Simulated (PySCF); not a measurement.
**A survey of $^{29}$Si NMR shifts**

Method: σ from GIAO-PBE0/pcSseg-1, geometry from GFN2-xTB, in PySCF 2.14 (a single conformation, no solvent, averaged over atoms made equivalent by symmetry, fast rotation or ring inversion, non-relativistic Hamiltonian).

Shieldings were converted by a linear fit to measured shifts: $^{29}$Si: δ = 279.94 − 0.822σ (rms 8.9 ppm, 72 shifts, 25.8 ppm with the 6 outliers that the fit left out vs TMS, solution or neat liquid). Occasional misses reach two or three times the rms, and more in compound classes unlike the fitted ones.

**Question.** Give the $^{29}$Si shifts of `CS[Si@@H](N)[SiH2][SiH2]C#N`, `CC#C[Si@@H](Cl)[C@H](C)OC`, `OC[C@@H]1C=C[C@@H](Cl)[C@@H]1[SiH3]`, `C=Cc1cc(CS[SiH3])n[nH]1`, `N#CC[Si@@H](S)N([SiH3])[SiH3]`.

**Answer.** 
```json
{"compound": "[CH3:1][S:2][Si@@H:3]([NH2:4])[SiH2:5][SiH2:6][C:7]#[N:8]", "environment": "Si3: silicon bonded to N, S, Si, H", "δ (ppm)": "-10.8"}
{"compound": "[CH3:1][S:2][Si@@H:3]([NH2:4])[SiH2:5][SiH2:6][C:7]#[N:8]", "environment": "Si6: silicon bonded to C, Si, 2 H", "δ (ppm)": "-93.3"}
{"compound": "[CH3:1][S:2][Si@@H:3]([NH2:4])[SiH2:5][SiH2:6][C:7]#[N:8]", "environment": "Si5: silicon bonded to 2 Si, 2 H", "δ (ppm)": "-109.8"}
{"compound": "CC#C[Si@@H](Cl)[C@H](C)OC", "environment": "silicon bonded to 2 C, Cl, H", "δ (ppm)": "-28.0"}
{"compound": "OC[C@@H]1C=C[C@@H](Cl)[C@@H]1[SiH3]", "environment": "silicon bonded to C, 3 H", "δ (ppm)": "-67.9"}
{"compound": "C=Cc1cc(CS[SiH3])n[nH]1", "environment": "silicon bonded to S, 3 H", "δ (ppm)": "-53.3"}
{"compound": "[N:1]#[C:2][CH2:3][Si@@H:4]([SH:5])[N:6]([SiH3:7])[SiH3:8]", "environment": "Si4: silicon bonded to C, N, S, H", "δ (ppm)": "-5.0"}
{"compound": "[N:1]#[C:2][CH2:3][Si@@H:4]([SH:5])[N:6]([SiH3:7])[SiH3:8]", "environment": "Si7/8: silicon bonded to N, 3 H (×2)", "δ (ppm)": "-48.5"}
```

**Question.** Order these by $^{29}$Si shift, lowest first.
A. C=Cc1[nH]nc(S[SiH3])c1C
B. C[Si](C)(C)CP
C. N#CCP1CC[SiH](F)CC1
D. CC[SiH2]CCC(Cl)=C=O
E. C=C[SiH]1OC(=O)C(=O)O1

**Answer.** A (-60.3 ppm, silicon bonded to S, 3 H), D (-35.5 ppm, silicon bonded to 2 C, 2 H), E (-18.1 ppm, silicon bonded to C, 2 O, H, in a 5-membered ring), B (-5.0 ppm, silicon bonded to 4 C), C (5.4 ppm, silicon bonded to 2 C, F, H, in a 6-membered ring).

Run times: 10 timed runs behind this (PBE0/pcSseg-1 NMR shielding; inputs of 13 to 21 atoms) took 20 s to 2.2 min of wall time each (median 69 s), on one thread of various Arm Neoverse and Intel Xeon processors. The hosts were shared with other jobs, which can slow a run.
